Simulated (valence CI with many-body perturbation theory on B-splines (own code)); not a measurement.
**Pa²⁵⁺ in brief**

Calculated by valence CI with perturbative core correlation (CI+MBPT): six valence electrons over a frozen Dirac-Fock core [Kr] 4d10 4f14, radial functions for each j: 9 s, 9 p, 8 d, 6 f, 3 g, 1 h, with the one-electron correlation potential Σ1 (screened to all orders), the two-electron term Σ2, the three-electron term Σ3, Breit, model QED; selected single and double excitations, second order for the rest, scaled by the run's own slope (own B-spline code, finite nucleus).

No measured spectrum was set against this ion. As an estimate, levels hold to about 250 cm⁻¹ or 0.2 % of their energy and the worst to 1 %, as in measured heavy ions of charge 2 to 7; those with d or f electrons hold less well. Among the levels kept, up to 280 cm⁻¹ of a level comes from second order outside the variational space, and about a tenth of that is noise between levels of different J, which matters for small intervals. The list stops below the first excitations out of the core.

Levels are named by their leading jj configuration (3d3/2^4 stands for four electrons in 3d with j = 3/2), which in mixed levels can hold well under half, so a name can repeat and another be missing.

Rates and lifetimes use the calculated energies. Strong lines usually hold to 10 to 20 %, long lifetimes can be off by a factor of two.

What is the ground level?

(5s^2 5p1/2^2 5p3/2^2) J=2, composition 69 % 5s²5p⁴ ³P + 30 % 5s²5p⁴ ¹D, g = 1.345.

What is the ionisation energy?

739.37 eV; NIST lists 760 ± 40 eV (theoretical).

Among levels below 1104400 cm⁻¹, which E1 lines absorb most strongly from the ground level?

to (5s^2 5p1/2^2 5p3/2 5d5/2) J=3 at 10.46 nm, f = 0.854; to (5s 5p1/2^2 5p3/2^3) J=2 at 9.674 nm, f = 0.391; to (5s 5p1/2^2 5p3/2^3) J=1 at 9.209 nm, f = 0.179.

Name the longest-lived excited levels whose lifetime is computed, and their main decay.

(5s^2 5p1/2^2 5p3/2^2) J=0 at 42309 cm⁻¹ lives 290 ms, mostly by E2 to (5s^2 5p1/2^2 5p3/2^2) J=2; (5s^2 5p1/2^2 5p3/2 5d5/2) J=4 at 892900 cm⁻¹ lives 122 μs, mostly by M1 to (5s^2 5p1/2^2 5p3/2 5d3/2) J=3; (5s^2 5p1/2 5p3/2^3) J=2 at 511110 cm⁻¹ lives 722 ns, mostly by M1 to (5s^2 5p1/2^2 5p3/2^2) J=2.

Where does the other parity begin?

At (5s^2 5p1/2^2 5p3/2 5d3/2) J=2, 796860 cm⁻¹.

How well does LS coupling describe the low levels?

Among the lowest 15 levels the leading LS term, summed over configurations, holds 54 % on average. For single configurations the figures are 52 % in LS and 94 % in jj coupling. Terms mix most in the J = 3 level at 814350 cm⁻¹, where the leading one holds 28 %.

What are the static dipole polarisabilities of the lowest levels?

(5s^2 5p1/2^2 5p3/2^2) J=2 0.201 (tensor 0.00073); (5s^2 5p1/2^2 5p3/2^2) J=0 0.201 bohr³, of which the core gives 0.0328.

The run behind this needed 7.3 min of wall time on one thread of Intel Xeon at 2.3 GHz. The host was shared, so the time is rough.
